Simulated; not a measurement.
Hs+, 107 electrons, occupied as [Rn] 5f14 6d5 7s2. All-electron calculation, scalar-relativistic Kohn-Sham, r2SCAN, spin-polarised, spherical densities, finite nucleus; open shells are filled with parallel spins first (spin-orbit coupling, left out, can overturn this in heavy ions); meta-GGA in the generalised Kohn-Sham scheme; Fermi nuclear charge, rms radius 5.97 fm (estimated from 0.836 A^(1/3) + 0.57 fm); hard spherical wall at 15 bohr. Program: a radial shooting solver on a logarithmic mesh with Libxc functionals.

Radial electron density D(r) = 4 pi r^2 rho(r):

```
   r/bohr * D(r) (the largest magnitude, 222, reaches the edge; | marks zero)
 0.002316 |                            *
 0.003215 |                                  *
 0.004427 |                                       *
 0.006097 |                                        *
 0.008396 |                                      *
  0.01166 |                                  *
  0.01605 |                                    *
   0.0221 |                                             *
  0.03044 |                                                      *
  0.04226 |                                                  *
   0.0582 |                                           *
  0.08014 |                                                   *
   0.1104 |                                                   *
   0.1532 |                                    *
    0.211 |                                         *
   0.2906 |                                *
   0.4001 |                *
   0.5555 |                *
   0.7649 |          *
    1.053 |     *
    1.451 |  *
    2.014 |*
    2.773 *
    3.819 *
     5.26 *
    7.301 *
```

D(r) has 5 maxima, at r = 0.00586, 0.0330, 0.0956, 0.225, 0.521 bohr, and minima at 0.0131, 0.0587, 0.163, 0.437 bohr, inside which lie 1.79, 10.59, 30.26, 62.89 electrons.

Cost: the calculation behind this needed 0.44 s of wall time on one thread (processor not recorded).
